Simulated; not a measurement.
Reactions of CH5FNY (`[CH3][Y]([NH2])[F]`).

Calculated with an electronic-structure code (gas phase, PBE0-D4/def2-TZVP geometries, no zero-point term in ΔE). CCSD(T)/CBS is the MP2 limit (def2-TZVPP, def2-QZVPP) plus CCSD(T) − MP2 in def2-TZVPP, frozen cores. This one scheme is used for every species. Functionals use def2-TZVPP. Elements past krypton have def2 core potentials. For Br, Ga, Y outer-core shells are correlated without core-valence functions, which leaves a few kJ/mol of doubt a bond. Scalar relativity is left out up to krypton. One conformer a species, not always the lowest.

```csv
reaction,CCSD/CBS(def2) (kJ/mol),PBE0-D4 (kJ/mol),MP2/CBS(def2) (kJ/mol),CCSD(T)/CBS(def2) (kJ/mol)
`[CH3][Y]([NH2])[F]` + `C=NC(=N)O` → `[NH2][Y]([OH])[F]` + `C=NC(C)=N`,-193,-178,-203,-192
`[CH3][Y]([NH2])[F]` + `F[Si](F)(F)F` → `[NH2][Y]([F])[F]` + `C[Si](F)(F)F`,-123,-135,-127,-124
`[CH3][Y]([NH2])[F]` + `C[N](C)[Ga]([Br])[Br]` → `C[N](C)[Y]([NH2])[F]` + `[CH3][Ga]([Br])[Br]`,-71,-77,-73,-71
`[CH3][Y]([NH2])[F]` + H–F → `[NH2][Y]([F])[F]` + CH₄,-258,-259,-260,-257
`[CH3][Y]([NH2])[F]` + NH₃ → `[CH3][Y]([NH2])[NH2]` + H–F,135,137,132,134
`[CH3][Y]([NH2])[F]` + `CC(C)CO` → `[CH3][Y]([OH])[F]` + `CC(C)CN`,-87,-84,-93,-87
`[CH3][Y]([NH2])[F]` + H₂O → `[NH2][Y]([OH])[F]` + CH₄,-203,-200,-208,-202
`[CH3][Y]([NH2])[F]` + CH₄ → `[CH3][Y]([CH3])[NH2]` + H–F,263,262,263,262
`[CH3][Y]([NH2])[F]` + H–F → `[CH3][Y]([F])[F]` + NH₃,-129,-131,-127,-128
`[CH3][Y]([NH2])[F]` + `NC[S][AlH2]` → `[CH3][Y]([NH2])[NH2]` + `FC[S][AlH2]`,137,141,140,135
```

Largest T1 diagnostic: 0.015, for `C=NC(=N)O`.

Wall times of runs on species here (2 to 16 atoms): PBE0-D4/def2-TZVPP single point (22 runs), 0.15 to 4 s each on 2 to 4 threads, plus one NVIDIA H100 GPU for 2 of the runs; PBE0-D4/def2-TZVP vibrational analysis (19 runs), 0.8 s to 4.1 min each on 2 to 4 threads, plus one NVIDIA H100 GPU for one of the runs. They ran on various AMD EPYC, Arm Neoverse and Intel Xeon processors (where recorded). Some hosts and some GPUs were shared, and the program was a development build.
